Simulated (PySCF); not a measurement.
How methods differ on the ionisation energy of Lr(64+)

Lr(64+) [Kr] 4d3 (4F) → Lr(65+) [Kr] 4d2 (3F), as a difference of total energies. All numbers are calculated (PySCF 2.14, the spin-free X2C one-electron Hamiltonian (Gaussian nucleus), in an even-tempered Gaussian basis (18 s from 10 bohr⁻², ratio 2.5; 14 p from 14 bohr⁻², ratio 2.5; 8 d from 14 bohr⁻², ratio 2.5; 4 f from 57 bohr⁻², ratio 2.7; 3 g from 86 bohr⁻², ratio 2.7)). Correlated levels: outer shells: [Ar] 3d10 frozen; virtual orbitals above 40 to 60 times the deepest correlated orbital energy dropped. The calculations carry no spin-orbit coupling.

```csv
method,ionisation energy (eV)
UHF,4395.3
MP2 (outer shells),4395.1
SCS-MP2 (outer shells),4395.0
CCSD (outer shells),4395.1
CCSD(T) (outer shells),4395.1
```

Spin-orbit coupling is strong in these open shells (close to jj coupling). The scalar numbers leave it out and a first-order estimate fails, so it can dominate the gap to the real levels.

Breit and QED terms and the two-electron picture change are absent.

For comparison: 4448 ± 24 eV (theoretical estimate listed by NIST; NIST Atomic Spectra Database, ionization energies).
